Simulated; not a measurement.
Db, 105 electrons, occupied as [Rn] 5f14 6d3 7s2.

All-electron calculation, non-relativistic Kohn-Sham, PBE, spin-polarised, spherical densities, point nucleus; open shells are filled with parallel spins first (spin-orbit coupling, left out, can overturn this in heavy ions); relativity is left out, which matters for an element this heavy. Program: a radial shooting solver on a logarithmic mesh with Libxc functionals.

Energy parts (eV):
total: -955952.73
kinetic: 955784.67
electron-nucleus: -2268195.67
Hartree: 371192.91
exchange-correlation: -14734.64

Orbitals (lengths in bohr, moments of r in powers of bohr; <r^-3> diverges for s and p1/2; r(max) is where P^2 peaks):
orbital	occ.	eigenvalue (eV)	r(max)	<r^-3>	<1/r>	<r^4>
1s down	1	-132186.8	0.009558	-	104.4	1.923e-07
1s up	1	-132186.8	0.009558	-	104.4	1.923e-07
2s up	1	-23546.87	0.05153	-	24.91	0.00002944
2s down	1	-23546.80	0.05153	-	24.91	0.00002944
2p up	3	-22883.41	0.03981	42510	24.96	0.00001811
2p down	3	-22883.35	0.03981	42520	24.96	0.00001811
3s up	1	-6194.279	0.1381	-	9.925	0.0009084
3s down	1	-6194.259	0.1381	-	9.925	0.0009084
3p up	3	-5859.928	0.1290	9902	9.898	0.0007773
3p down	3	-5859.909	0.1290	9902	9.898	0.0007773
3d up	5	-5235.006	0.1000	1829	9.866	0.0004822
3d down	5	-5234.968	0.1000	1829	9.866	0.0004822
4s up	1	-1671.908	0.2961	-	4.616	0.01593
4s down	1	-1671.871	0.2961	-	4.616	0.01593
4p up	3	-1510.224	0.2918	2728	4.548	0.01593
4p down	3	-1510.183	0.2918	2728	4.548	0.01593
4d up	5	-1206.807	0.2778	471.2	4.417	0.01544
4d down	5	-1206.756	0.2778	471.1	4.417	0.01544
4f up	7	-780.6763	0.2298	130.3	4.225	0.01319
4f down	7	-780.6289	0.2298	130.3	4.225	0.01319
5s up	1	-376.4887	0.5883	-	2.230	0.2454
5s down	1	-376.3990	0.5883	-	2.230	0.2454
5p up	3	-308.4899	0.6000	724.0	2.144	0.2835
5p down	3	-308.4031	0.6000	723.8	2.143	0.2833
5d up	5	-186.4247	0.6267	108.7	1.953	0.4062
5d down	5	-186.3301	0.6267	108.7	1.954	0.4052
6s up	1	-53.0027	1.246	-	0.9405	6.359
6s down	1	-51.8364	1.240	-	0.9479	6.204
5f up	7	-36.9286	0.6976	19.56	1.537	1.329
5f down	7	-36.6702	0.6974	19.68	1.543	1.286
6p up	3	-33.4778	1.351	110.4	0.8380	10.34
6p down	3	-32.0714	1.342	113.2	0.8456	10.13
6d up	3	-5.9877	1.756	7.885	0.5658	69.84
7s up	1	-4.5094	3.292	-	0.3214	447.4
6d down	0	-4.3811	1.746	7.653	0.5535	92.04
7s down	1	-3.7494	3.450	-	0.3016	583.2

The highest occupied level is 7s down at -3.749 eV. The configuration is held as typed, so some empty levels lie below it. Spin moment in Bohr magnetons: 3. The spin density at the nucleus is -0.375 e/bohr^3 (1s -0.008, 2s -0.058, 3s -0.075, 4s 0.008, 5s 0.214, 6s -2.994, 7s 2.539).

Cost: the calculation behind this took 0.44 s of wall time on one thread (processor not recorded).
